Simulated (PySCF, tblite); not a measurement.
Isomers of C4H4F4O2, one GFN2-xTB conformer each. Single-point energies are computed at PBE0/pcSseg-1 (PySCF, gas phase, no added dispersion term), electronic only.

| SMILES | GFN2-xTB relative energy (kJ/mol) |
| --- | --- |
| C=CO[C@H](F)OC(F)(F)F | 0.0 |
| CO/C(=C\F)OC(F)(F)F | 4.1 |

Conformers: `[CH2:1]=[CH:2][O:3][C@H:4]([F:5])[O:6][C:7]([F:8])([F:9])[F:10]` with C1–C2–O3–C4 -168°, C2–O3–C4–F5 -162°, O3–C4–O6–C7 -161°; `[CH3:1][O:2]/[C:3](=[CH:4]\[F:5])[O:6][C:7]([F:8])([F:9])[F:10]` with C1–O2–C3–C4 0°, O2–C3–O6–C7 0°.

Question: What does PBE0/pcSseg-1 give for the same structures?

Answer: 
```csv
SMILES,PBE0/pcSseg-1 E (Eh),PBE0/pcSseg-1 (kJ/mol),GFN2-xTB (kJ/mol),point group
C=CO[C@H](F)OC(F)(F)F,-703.86158,0.0,0.0,C1
CO/C(=C\F)OC(F)(F)F,-703.83383,72.9,4.1,Cs
```

Both levels put the same isomer lowest. 

Question: Which frontier levels, dipoles and rotational constants go with these structures?

Answer: 
```tsv
SMILES	HOMO (eV, PBE0/pcSseg-1)	LUMO (eV)	dipole (D)	A, B, C (MHz)
C=CO[C@H](F)OC(F)(F)F	-7.79	-0.07	2.75	2354, 797.0, 677.4
CO/C(=C\F)OC(F)(F)F	-6.92	0.68	2.36	2631, 822.3, 705.5
```

Question: What happens when harmonic zero-point energies from GFN2-xTB frequencies are added?

Answer: 
```json
{"SMILES": "C=CO[C@H](F)OC(F)(F)F", "ZPE (kJ/mol)": "216.1", "electronic (kJ/mol)": "0.0", "with ZPE (kJ/mol)": "0.0"}
{"SMILES": "CO/C(=C\\F)OC(F)(F)F", "ZPE (kJ/mol)": "216.4", "electronic (kJ/mol)": "72.9", "with ZPE (kJ/mol)": "73.2"}
```

The zero-point energies span 0.3 kJ/mol. The order is unchanged.

Wall times with 14 atoms in the input: PBE0/pcSseg-1 NMR shielding in PySCF (2 runs), 49 to 59 s each. They ran on one thread of Arm Neoverse N1. Each time covers all that its run computed. The hosts were shared with other jobs.
